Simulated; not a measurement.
Program: an electronic-structure code.

input.yaml

```yaml
crystal:
  periodic: [false, false, false]
  atoms:
    - { symbol: O, position_ang: [0.321643, 2.528398, -2.363883] }
    - { symbol: Cd, position_ang: [0.139098, 0.889553, -1.312308] }
    - { symbol: O, position_ang: [0.046468, -0.86663, -0.450775] }
    - { symbol: Si, position_ang: [-0.060098, -1.331363, 1.127924] }
    - { symbol: H, position_ang: [-0.156971, 3.256396, -1.942095] }
    - { symbol: H, position_ang: [1.112069, -0.863722, 1.941914] }
    - { symbol: H, position_ang: [-1.290227, -0.790092, 1.798805] }
    - { symbol: H, position_ang: [-0.111991, -2.82255, 1.200409] }
basis:
  gaussian: { orbitals: def2-SVP }
hamiltonian:
  xc: r2scan
neb:
  order_check: false
  images: 5
  f_tol: 0.05
  max_iterations: 3
  final_atoms:
    - { symbol: O, position: [0.03178518, 2.50314363, -2.42250196] }
    - { symbol: Cd, position: [0.0581889, 0.88256, -1.32789353] }
    - { symbol: O, position: [0.06616862, -0.86697187, -0.44857396] }
    - { symbol: Si, position: [-0.05745409, -1.33038038, 1.12897383] }
    - { symbol: H, position: [0.19395734, 3.28422302, -1.87458857] }
    - { symbol: H, position: [1.06576185, -0.79491677, 1.96990696] }
    - { symbol: H, position: [-1.33249361, -0.85588538, 1.76570777] }
    - { symbol: H, position: [-0.02592321, -2.82178225, 1.20896045] }
  initial_path: idpp
```

Command:

```bash
$ dft run input.yaml --threads 2 --pin off --max-ram 3072MiB --backend cpu --events-out ev --progress --plain --runs-dir out
```

Task: What does the program answer?

Result: The input was rejected before any iteration.

```
Error: 8 input errors — fix all and re-run
  1. invalid value for `neb.final_atoms`: atom 0 takes position alone, and under basis.gaussian position_ang alone
  2. invalid value for `neb.final_atoms`: atom 1 takes position alone, and under basis.gaussian position_ang alone
  3. invalid value for `neb.final_atoms`: atom 2 takes position alone, and under basis.gaussian position_ang alone
  4. invalid value for `neb.final_atoms`: atom 3 takes position alone, and under basis.gaussian position_ang alone
  5. invalid value for `neb.final_atoms`: atom 4 takes position alone, and under basis.gaussian position_ang alone
  6. invalid value for `neb.final_atoms`: atom 5 takes position alone, and under basis.gaussian position_ang alone
  7. invalid value for `neb.final_atoms`: atom 6 takes position alone, and under basis.gaussian position_ang alone
  8. invalid value for `neb.final_atoms`: atom 7 takes position alone, and under basis.gaussian position_ang alone
```

Run time: the r2SCAN/def2-SVP path search behind this (8 atoms in its input) lasted 0.02 s of wall time on 2 threads of Arm Neoverse V2. The host was shared, and the program was a development build.
